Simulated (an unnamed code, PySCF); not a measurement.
Species: SiO$_{2}$, net charge 0, triplet state. 
Coordinates optimised at B3LYP-D3(BJ)/def2-TZVP (unnamed code):
```xyz
3

O     -1.3009     0.3075    -0.3336
Si    -0.0120    -0.2536     0.3983
O      1.3219     0.1363    -0.3633
```
Charge 0, spin multiplicity 3.

Total electronic energies in hartree. Frozen core in correlated methods unless marked; unrestricted references for open shells; no spin-orbit coupling. No relativistic terms. CBS(X,Y): correlation extrapolated as X^-3; Hartree-Fock from the larger set. The bracket is a focal-point correction in the basis named.

The T1 diagnostic of CCSD in the largest basis is 0.085, which is high, so the coupled-cluster rows are less sure than usual. The program attaches cautions to coupled-cluster runs of this state: large orbital response.

```tsv
level	program	energy (Eh)
HF/STO-3G	unnamed code	-433.22644
PBE/def2-TZVPD	unnamed code	-439.65951
PBE-D3(BJ)/def2-TZVPD	unnamed code + dftd3	-439.66096
BP86-D3(BJ)/def2-TZVPD	PySCF + dftd3	-439.98738
TPSS/def2-TZVPD	PySCF	-439.99270
PBE0-D3(BJ)/def2-TZVP	unnamed code + dftd3	-439.66015
HSE06/def2-TZVPD	unnamed code	-439.64834
MP2/cc-pV(D+d)Z	unnamed code	-438.97974
MP2/cc-pVTZ	unnamed code	-439.15654
RI-MP2/cc-pV(T+d)Z	unnamed code	-439.16240
CCSD/cc-pV(D+d)Z	unnamed code	-439.02949
CCSD/cc-pV(Q+d)Z	unnamed code	-439.26274
CCSD(T) with core electrons (1s frozen past Ne)/cc-pwCVTZ	unnamed code	-439.61279
RI-MP2/CBS(cc-pV(T+d)Z,cc-pV(Q+d)Z)+[CCSD(T)-MP2]/cc-pV(Q+d)Z	unnamed code	-439.3213
CCSD(T)/CBS(cc-pV(T+d)Z,cc-pV(Q+d)Z)	unnamed code	-439.3211
```

Totals of different functionals don't rank their quality; only differences between species are comparable.
